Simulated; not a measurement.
Reactions of BFH3InO, SMILES `O[B](F)[InH2]`.

Isolated molecules relaxed with PBE0-D4/def2-TZVP; ΔE leaves out vibrations. CBS: MP2 limit from def2 TZ/QZ plus the TZ coupled-cluster correction, frozen cores. This one scheme is used for every species. Functionals use def2-TZVPP. Elements past krypton have def2 core potentials. For Ge, In outer-core shells are correlated without core-valence functions, which leaves a few kJ/mol of doubt a bond. Scalar relativity is left out up to krypton. One conformer a species, not always the lowest.

| reaction | ωB97M-V (kJ/mol) | r2SCAN-D4 (kJ/mol) | CCSD/CBS(def2) (kJ/mol) | CCSD(T)/CBS(def2) (kJ/mol) |
| --- | --- | --- | --- | --- |
| `O[B](F)[InH2]` + H–F → `OB(F)F` + `[InH3]` | -162 | -165 | -156 | -151 |
| `O[B](F)[InH2]` → `FB[O][InH2]` | -83 | -87 | -91 | -92 |
| `O[B](F)[InH2]` + `O[SiH3]` → `[SiH3][O][InH2]` + `OBF` | -82 | -85 | -91 | -91 |
| `O[B](F)[InH2]` + HCl → `[Cl][InH2]` + `OBF` | -154 | -158 | -159 | -157 |
| `O[B](F)[InH2]` + `[SiH3]S` → `OB(F)S[SiH3]` + `[InH3]` | -81 | -84 | -75 | -76 |
| `O[B](F)[InH2]` + H₂ → `[InH3]` + `OBF` | -43 | -38 | -44 | -38 |
| `O[B](F)[InH2]` + `CC(C)S[SiH3]` → `OB(F)S[SiH3]` + `C[CH](C)[InH2]` | -80 | -83 | -85 | -84 |
| `O[B](F)[InH2]` + NH₃ → `NB(O)F` + `[InH3]` | -115 | -116 | -112 | -108 |
| `O[B](F)[InH2]` + `C=C[SiH2]O` → `O[SiH2]B(O)F` + `C=[CH][InH2]` | 31 | 30 | 26 | 25 |
| `O[B](F)[InH2]` + `[SiH3][GeH3]` → `O[B](F)[GeH2][SiH3]` + `[InH3]` | -11 | -12 | -10 | -10 |

Largest T1 diagnostic: 0.016, for `FB[O][InH2]`.

Wall-clock times of runs on species here (2 to 15 atoms): PBE0-D4/def2-TZVPP single point (22 runs), 0.05 to 8.1 s each on 2 to 4 threads, plus one NVIDIA H100 GPU for one of the runs; PBE0-D4/def2-TZVP vibrational analysis (19 runs), 0.15 s to 10 min each on 2 to 4 threads. They ran on various AMD EPYC, Arm Neoverse and Intel Xeon processors (where recorded). Some hosts and some GPUs were shared with other jobs. The program was a development build.
